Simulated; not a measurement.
Cost and result up the ladder for the cluster SiC4 (5 atoms). The state is a singlet with charge 0. Geometry: r2SCAN-D4/def2-SVP.

```xyz
5

Si    1.227    0.904    0.115
C    -0.207    0.970   -1.065
C    -0.449   -0.183   -0.521
C    -0.485   -1.324    0.329
C    -0.086   -0.367    1.142
```

The program on 4 threads of Intel Xeon 6975P-C on a shared host. Times are rough, and most runs start from the orbitals of an earlier one. No level here is sound enough to serve as a yardstick. Binding counts from free atoms at the same level (Si triplet, C triplet; other spins of the atoms weren't run), without zero-point energy or a counterpoise term.

Correlated methods freeze 9 core orbitals. Another isomer (singlet) lies 1.31 eV lower at PBE0-D4/def2-TZVP; other spin states weren't run for this one.

Correlated methods converge slowly with the basis.

```json
{"level": "LDA (SPW92)/def2-TZVP", "functions": "161", "wall time": "0.4 s", "binding energy per atom (eV)": "5.85", "remarks": "restricted SCF unstable in HF"}
{"level": "BLYP-D4/def2-TZVP", "functions": "161", "wall time": "0.55 s", "binding energy per atom (eV)": "4.89", "remarks": "restricted SCF unstable in HF"}
{"level": "PBE-D4/def2-TZVP (with forces)", "functions": "161", "wall time": "0.6 s", "binding energy per atom (eV)": "5.18", "remarks": "restricted SCF unstable in HF"}
{"level": "PBE0-D4/def2-TZVP", "functions": "161", "wall time": "0.7 s", "binding energy per atom (eV)": "4.91", "remarks": "restricted SCF unstable in HF"}
{"level": "r2SCAN-D4/def2-TZVP", "functions": "161", "wall time": "0.95 s", "binding energy per atom (eV)": "4.86", "remarks": "restricted SCF unstable in HF"}
{"level": "CCSD(T)/def2-TZVPP", "functions": "166", "wall time": "6 s", "binding energy per atom (eV)": "4.60", "remarks": "large T1 (0.032), restricted SCF unstable"}
```
